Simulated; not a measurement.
Reactions of `[SiH3][SiH2]S`.

Calculated with an electronic-structure code (gas phase, PBE0-D4/def2-TZVP geometries, no zero-point term in ΔE). CCSD(T)/CBS is the MP2 limit (def2-TZVPP, def2-QZVPP) plus CCSD(T) − MP2 in def2-TZVPP, frozen cores. This one scheme is used for every species. Functionals use def2-TZVPP. def2 core potentials past Kr. For Sb, Te outer-core shells are correlated without core-valence functions, which leaves a few kJ/mol of doubt a bond. One conformer a species, not always the lowest.

```csv
reaction,r2SCAN-D4 (kcal/mol)
`[SiH3][SiH2]S` + `NCF` → `FCN[SiH2][SiH3]` + H₂S,5.2
`[SiH3][SiH2]S` + `BNC=C` → `BN(C=C)[SiH2][SiH3]` + H₂S,8.3
`[SiH3][SiH2]S` + `[CH3][SbH][OH]` → `[OH][SbH][CH2][SiH3]` + `[SiH3]S`,0.4
`[SiH3][SiH2]S` + stibine → `[SiH3][SbH2]` + `[SiH3]S`,-7.1
`[SiH3][SiH2]S` + NH₃ → `N[SiH2][SiH3]` + H₂S,4.9
`[SiH3][SiH2]S` + `CBN` → `CBN[SiH3]` + `[SiH3]S`,-6.7
`[SiH3][SiH2]S` + H₂ → disilane + H₂S,9.0
`[SiH3][SiH2]S` + `C#C[SiH2]S` → `C#C[SiH2]S[SiH3]` + `[SiH3]S`,-14.5
`[SiH3][SiH2]S` + CH₃NH₂ → `CN[SiH2][SiH3]` + H₂S,4.2
`[SiH3][SiH2]S` + H₂Te → `S[SiH2][TeH]` + SiH₄,-14.0
```

Task: Give the CCSD(T)/CBS values in the same order. (Estimate.)

Result: The calculation gave: 4.5, 6.0, -1.1, -8.4, 4.5, -8.6, 8.3, -15.3, 3.8, -15.4 kcal/mol.

Largest T1 diagnostic: 0.014, for `[SbH3]`.

Wall-clock times of runs on species here: PBE0-D4/def2-TZVP vibrational analysis (21 runs), 0.15 s to 2.9 min each. They ran on 2 to 4 threads of various AMD EPYC and Arm Neoverse processors (where recorded), plus one NVIDIA H100 GPU for one of the runs. Some shared hosts and GPUs; development build.
